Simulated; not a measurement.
`C#CBF` + `[SiH3][SeH]` → `C#CB[SiH2][SeH]` + H–F at 600 K and 1 bar (formal exchange of groups at a B–F bond).

Calculated with an electronic-structure code (gas phase, PBE0-D4/def2-TZVP geometries, no zero-point term in ΔE). CCSD(T)/CBS is the MP2 limit (def2-TZVPP, def2-QZVPP) plus CCSD(T) − MP2 in def2-TZVPP, frozen cores. This one scheme is used for every species. For Se outer-core shells are correlated without core-valence functions, which leaves a few kJ/mol of doubt a bond. Scalar relativity is left out up to krypton. Each species was taken in one conformer, which may not be the lowest. Close contacts that the SMILES don't draw, and that count in the energies: Se···B 2.28 Å in `C#CB[SiH2][SeH]`.

```json
{"species": "`C#CBF`", "CCSD(T)/CBS energy (Eh)": "-201.88373", "H − E (kJ/mol)": "128.1", "S (J/(mol·K))": "334.8"}
{"species": "`[SiH3][SeH]`", "CCSD(T)/CBS energy (Eh)": "-2692.20088", "H − E (kJ/mol)": "124.0", "S (J/(mol·K))": "341.5"}
{"species": "`C#CB[SiH2][SeH]`", "CCSD(T)/CBS energy (Eh)": "-2793.63519", "H − E (kJ/mol)": "216.9", "S (J/(mol·K))": "457.4"}
{"species": "H–F", "CCSD(T)/CBS energy (Eh)": "-100.39570", "H − E (kJ/mol)": "42.3", "S (J/(mol·K))": "194.0"}
```

H − E and S are ideal-gas, rigid-rotor, harmonic terms from PBE0-D4/def2-TZVP, for one conformer and one mirror image of each species. 1 Eh = 2625.50 kJ/mol, R = 8.31446 J/(mol·K).

Q: By hand: ΔE, ΔH, ΔS and ΔG.

A: ΔE = (-2793.63519) + (-100.39570) − (-201.88373) − (-2692.20088) = 0.05372 Eh = 141.0 kJ/mol. Δ(H − E) = 216.9 + 42.3 − 128.1 − 124.0 = 7.1, so ΔH = 148.1 kJ/mol. ΔS = 457.4 + 194.0 − 334.8 − 341.5 = -24.9 J/(mol·K). ΔG = 148.1 − 600 × (-24.9)/1000 = 163.0 kJ/mol.

Q: By hand: the equilibrium constant, and the temperature at which ΔG would vanish if ΔH and ΔS stayed fixed.

A: log₁₀ K = −ΔG/(RT ln 10) = -14.2. ΔH and −TΔS have one sign here, so there is no such temperature.

ΔH outweighs TΔS. A doubt of 5 kJ/mol in ΔE shifts log₁₀ K by 0.4 here. Other conformers and mirror images would add mixing entropy, several J/(mol·K) or more a flexible species. These are equilibria of isolated gas molecules and say nothing of rates. Largest T1 diagnostic: 0.015 (customary marks: 0.02 for closed shells, 0.045 for open ones).

Wall times of runs on species here (2 to 10 atoms): CCSD(T)/def2-QZVPP single point, 0.75 s on 2 threads; PBE0-D4/def2-TZVPP single point (4 runs), 0.15 to 4.1 s each on 2 to 4 threads; MP2/def2-QZVPP single point (3 runs), 6.5 to 30 s each on 2 to 4 threads; PBE0-D4/def2-TZVP relaxation (4 runs), 0.76 to 45 s each on 2 to 4 threads; CCSD(T)/def2-TZVPP single point (4 runs), 0.25 s to 3.4 min each on 2 to 4 threads; PBE0-D4/def2-TZVP vibrational analysis (4 runs), 1.2 s to 3.3 min each on 2 to 4 threads. The processor was Arm Neoverse V1 (where recorded). Some hosts were shared with other jobs. The program was a development build.
